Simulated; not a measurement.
Reactions of H9NOSi3, SMILES `N[Si](O)([SiH3])[SiH3]`.

Gas-phase electronic energies from the program, PBE0-D4/def2-TZVP geometries. CCSD(T)/CBS adds triple-zeta CCSD(T) − MP2 to the extrapolated MP2 energy (def2 sets, frozen cores). This one scheme is used for every species. One conformer a species, not always the lowest.

Order these by ΔE at CCSD(T)/CBS, lowest first. (An estimate is asked.)
A. `N[Si](O)([SiH3])[SiH3]` + HCl → `O[Si]([SiH3])([SiH3])Cl` + NH₃
B. `N[Si](O)([SiH3])[SiH3]` → `N[Si]O` + `[SiH3][SiH3]`
C. `N[Si](O)([SiH3])[SiH3]` → `N[SiH](O)[SiH2][SiH3]`
D. `N[Si](O)([SiH3])[SiH3]` + CH₃OH → `CO[Si](N)(O)[SiH3]` + SiH₄
E. `N[Si](O)([SiH3])[SiH3]` + `C=C` → `C=C[Si](O)([SiH3])[SiH3]` + NH₃

D (-30.4 kcal/mol), A (-12.6 kcal/mol), C (-3.9 kcal/mol), E (+11.9 kcal/mol), B (+27.4 kcal/mol).

Largest T1 diagnostic: 0.014, for `N[Si]O`.

Wall times of runs on species here: PBE0-D4/def2-TZVP vibrational analysis (9 runs), 1.5 s to 3.5 min each. They ran on 2 threads of AMD EPYC 7R13 (where recorded), plus one NVIDIA H100 GPU for 2 of the runs. Some shared hosts and GPUs; development build.
